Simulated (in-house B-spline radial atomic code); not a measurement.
RPA and G0W0 for the radium ion Ra⁸⁺, [Xe] 4f14 5d10 6s2, as one setting changes: the highest l of the empty states. Start: PBE. A dash marks a level of low quasi-particle weight. Computed with a B-spline radial code for spherical atoms: all electrons, scalar-relativistic (spin-free one-electron X2C), finite nucleus, each spin shell either full or empty, empty states to the listed l with an (l + 1/2)⁻⁴ tail; G0W0 by contour deformation at full frequency.

Without the two-electron picture change, the correlation of inner shells comes somewhat too large for so heavy an element.

```
highest l of the empty states  RPA summed (Eh)  RPA extrapolated (Eh)  G0W0 level (eV)
                            5           -6.367                -7.5056       6s -127.76
                            6                ?                      ?                ?
                            7          -7.0143                 -7.481       6s -127.72
                            8          -7.1445                -7.4533       6s -127.71
                            9                ?                      ?                ?
                           10          -7.2695                -7.4145       6s -127.71
                           11          -7.3002                -7.4035       6s -127.71
```

Problem. What belongs in the row for 9?

Solution. RPA summed (Eh): -7.2217; RPA extrapolated (Eh): -7.4302; G0W0 level (eV): 6s -127.71.

Problem. What belongs in the row for 6?

Solution. RPA summed (Eh): -6.786; RPA extrapolated (Eh): -7.5055; G0W0 level (eV): 6s -127.73.

Run times: 7 timed runs behind this took 4.3 to 7.9 s of wall time each (median 6.2 s), on one thread (processor not recorded).
